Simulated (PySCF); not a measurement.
Species: C6H6N (charge -1).
Numbering: `[CH2:1]=[N:2][c-:3]1[cH:4][cH:5][cH:6][cH:7]1` (hydrogens: H8, H9 on C1; H10 on C4; H11 on C5; H12 on C6; H13 on C7)

Geometry (GFN2-xTB, Å), atoms numbered from 1 in this order:
```xyz
13
C6H6N angstrom
C      2.5739   -0.0177   -0.1229
N      1.5542    0.7399   -0.2303
C      0.2702    0.3269   -0.0835
C     -0.8244    1.2167   -0.2235
C     -1.9860    0.5078   -0.0162
C     -1.6432   -0.8323    0.2574
C     -0.2722   -0.9509    0.2180
H      3.5567    0.4249   -0.2603
H      2.5637   -1.0933    0.0972
H     -0.7418    2.2688   -0.4545
H     -2.9956    0.9001   -0.0529
H     -2.3481   -1.6302    0.4635
H      0.2883   -1.8602    0.3904
```

Computed at PBE0/pcSseg-1 (PySCF, non-relativistic), with Q(14N) = 0.02044 b: N2, 14N (I = 1): χzz = -5.850 MHz, η = 0.589.

(1) Where would the pure quadrupole (NQR) lines of 14N at N2 fall for the rigid, isolated species?

Results:

(1) From ν± = (3/4)|χ|(1 ± η/3) and ν0 = |χ|η/2: ν+ 5.249 MHz, ν− 3.526 MHz, ν0 1.722 MHz (imine nitrogen).

In a crystal, neighbours and librations shift these lines. The pcSseg-1 basis has no diffuse functions, a weakness for an anion. GFN2-xTB bond lengths can be off by several hundredths of an ångström, more for odd bonds, and the gradients follow them. A larger basis could move these couplings by a tenth or more.

The run behind these numbers computed NMR shieldings as well. Time: 36 s wall (grids of density and orbitals included); peak memory 0.71 GiB. Hardware: one thread of an AMD EPYC 7R43, on a shared host.

One conformer stands for the species.
